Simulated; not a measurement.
Mn3+, configuration [Ar] 3d3 4s1 (not the ground configuration). Method: non-relativistic Kohn-Sham, SOGGA, spin-polarised, spherical densities, point nucleus; open shells are filled with parallel spins first; computed with a radial shooting solver on a logarithmic mesh with Libxc functionals.

Radial electron density D(r) = 4 pi r^2 rho(r):

```
   r/bohr * D(r) (the largest magnitude, 33, reaches the edge; | marks zero)
 0.005701 |    *
 0.006479 |      *
 0.007364 |       *
  0.00837 |         *
 0.009589 |            *
   0.0109 |              *
  0.01239 |                 *
  0.01408 |                     *
  0.01613 |                         *
  0.01833 |                             *
  0.02083 |                                 *
  0.02368 |                                     *
  0.02691 |                                         *
  0.03083 |                                             *
  0.03505 |                                               *
  0.03983 |                                                *
  0.04527 |                                                 *
  0.05186 |                                               *
  0.05895 |                                             *
    0.067 |                                          *
  0.07614 |                                        *
  0.08654 |                                      *
  0.09915 |                                      *
   0.1127 |                                       *
   0.1281 |                                           *
   0.1456 |                                               *
   0.1668 |                                                    *
   0.1895 |                                                      *
   0.2154 |                                                     *
   0.2448 |                                                 *
   0.2783 |                                          *
   0.3188 |                                *
   0.3624 |                         *
   0.4118 |                   *
   0.4681 |                  *
   0.5363 |                   *
   0.6095 |                     *
   0.6927 |                       *
   0.7873 |                      *
   0.8948 |                    *
    1.025 |               *
    1.165 |          *
    1.324 |       *
    1.505 |    *
    1.724 |  *
     1.96 | *
    2.228 |*
    2.532 |*
    2.877 |*
    3.297 *
    3.747 *
    4.258 *
     4.84 *
    5.545 *
    6.302 *
```

D(r) has 3 maxima, at r = 0.0431, 0.196, 0.721 bohr, and minima at 0.0945, 0.472 bohr, inside which lie 2.13, 10.58 electrons.

Timing: the calculation behind this needed 0.13 s on one thread (processor not recorded).
